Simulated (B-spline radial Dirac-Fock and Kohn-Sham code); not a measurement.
**Form factor and incoherent scattering function of Bk⁵⁹⁺**

System: Bk⁵⁹⁺, configuration 1s2 2s2 2p6 3s2 3p6 3d10 4s2 4p6 4d2.

These are calculated numbers from a B-spline atomic structure program; the model is Dirac-Fock densities. f₀ is the Fourier transform of the spherical electron density, S the Waller-Hartree incoherent function, and s = sin θ/λ.

| s (Å⁻¹) | f₀ | S |
| --- | --- | --- |
| 0 | 38.000 | 0.000 |
| 0.05 | 37.976 | 0.022 |
| 0.1 | 37.906 | 0.089 |
| 0.15 | 37.789 | 0.199 |
| 0.2 | 37.626 | 0.351 |
| 0.25 | 37.418 | 0.543 |
| 0.3 | 37.167 | 0.774 |
| 0.35 | 36.874 | 1.041 |
| 0.4 | 36.541 | 1.342 |
| 0.45 | 36.171 | 1.673 |
| 0.5 | 35.764 | 2.031 |
| 0.6 | 34.854 | 2.816 |
| 0.7 | 33.832 | 3.671 |
| 0.8 | 32.721 | 4.573 |
| 0.9 | 31.544 | 5.501 |
| 1 | 30.323 | 6.438 |
| 1.1 | 29.081 | 7.369 |
| 1.2 | 27.836 | 8.285 |
| 1.4 | 25.409 | 10.052 |
| 1.6 | 23.149 | 11.713 |
| 1.8 | 21.119 | 13.260 |
| 2 | 19.340 | 14.691 |
| 2.5 | 15.873 | 17.753 |
| 3 | 13.350 | 20.175 |
| 3.5 | 11.301 | 22.184 |
| 4 | 9.549 | 23.942 |
| 5 | 6.969 | 26.895 |
| 6 | 5.559 | 29.182 |

f₀ starts at the number of electrons, 38, and has fallen to half at s ≈ 2.05 Å⁻¹. The sum of ⟨r²⟩ over the electrons is 1.280 bohr².
